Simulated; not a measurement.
Reactions of GeH4OZn, SMILES `[ZnH][O][GeH3]`.

Gas-phase electronic energies from the program, PBE0-D4/def2-TZVP geometries. CCSD(T)/CBS is the MP2 limit (def2-TZVPP, def2-QZVPP) plus CCSD(T) − MP2 in def2-TZVPP, frozen cores. DFT in def2-TZVPP. For Ga, Ge outer-core shells are correlated without core-valence functions, which leaves a few kJ/mol of doubt a bond. Scalar relativity is left out up to krypton. Each species was taken in one conformer, which may not be the lowest.

| reaction | MP2/CBS(def2) (kcal/mol) | r2SCAN-D4 (kcal/mol) | PBE-D4 (kcal/mol) | HF/CBS(def2) (kcal/mol) | CCSD(T)/CBS(def2) (kcal/mol) |
| --- | --- | --- | --- | --- | --- |
| `[ZnH][O][GeH3]` + `C#CB[SiH2]C` → `C#C[BH][ZnH]` + `C[SiH2][O][GeH3]` | -9.8 | -9.6 | -8.5 | -13.2 | -10.0 |
| `[ZnH][O][GeH3]` + `[SH][GaH2]` → `[ZnH][S][GaH2]` + `[OH][GeH3]` | -11.0 | -10.7 | -11.3 | -10.0 | -10.8 |
| `[ZnH][O][GeH3]` + `O=C(S)N[SiH3]` → `O=C(S)[NH][GeH3]` + `[SiH3][O][ZnH]` | -12.3 | -11.8 | -10.7 | -13.6 | -12.2 |
| `[ZnH][O][GeH3]` + ethylmethylamine → `CN[CH2][GeH3]` + `C[O][ZnH]` | 32.1 | 30.2 | 27.4 | 34.0 | 30.7 |
| `[ZnH][O][GeH3]` + `O[SiH](O)CCl` → `Cl[CH2][ZnH]` + `O[SiH](O)[O][GeH3]` | -12.1 | -12.4 | -11.6 | -14.5 | -12.5 |
| `[ZnH][O][GeH3]` + `C[SiH2][SiH2]S` → `S[SiH2][SiH2][GeH3]` + `C[O][ZnH]` | 30.3 | 26.5 | 22.7 | 31.3 | 27.7 |
| `[ZnH][O][GeH3]` + `FC[CH2][GeH2][F]` → `[F][GeH2][CH2][GeH3]` + `FC[O][ZnH]` | 10.7 | 8.4 | 7.7 | 11.2 | 9.3 |

Largest T1 diagnostic: 0.017, for `C[O][ZnH]`.

Wall-clock times of runs on species here (5 to 13 atoms): PBE-D4/def2-TZVPP single point (21 runs), 0.4 to 4.1 s each on 2 to 4 threads; CCSD(T)/def2-TZVPP single point (14 runs), 2.5 s to 5.7 min each on 2 to 4 threads, plus one NVIDIA H100 GPU for 2 of the runs. They ran on various AMD EPYC, Arm Neoverse and Intel Xeon processors (where recorded). Some hosts and some GPUs were shared with other jobs. The program was a development build.
